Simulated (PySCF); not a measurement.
Po²⁺: ionisation energy

Po²⁺ [Xe] 4f14 5d10 6s2 6p2 (3P) → Po³⁺ [Xe] 4f14 5d10 6s2 6p1 (2P), as a difference of total energies. All numbers are calculated (PySCF 2.14, scalar relativity through the core potential, in aug-cc-pwCVTZ-PP with ECP60MDF). Correlated levels: valence: 5s2 5p6 5d10 frozen; valence and next inner shell: nothing frozen outside the core potential. The calculations carry no spin-orbit coupling.

```tsv
method	ionisation energy (eV)
UHF	25.602
LDA	26.359
PBE	26.115
PBE0	26.181
r2SCAN	26.276
TPSS	26.052
PW91	26.201
BHandHLYP	26.110
M06-L	25.609
MP2 (valence)	25.898
SCS-MP2 (valence)	25.840
MP2 (valence and next inner shell)	26.213
SCS-MP2 (valence and next inner shell)	26.064
```

Q: How much does correlation contribute at MP2 (valence and next inner shell)?

A: 26.213 − (25.602) = 0.611 eV, measured against UHF.

Spin-orbit coupling is strong in these open shells (close to jj coupling). The scalar numbers leave it out and a first-order estimate fails, so it can dominate the gap to the real levels.

Errors of the correlated levels include the incompleteness of this basis and the frozen core.

For comparison: 27.3 ± 0.7 eV (semi-empirical (NIST evaluation); NIST Atomic Spectra Database, ionization energies).
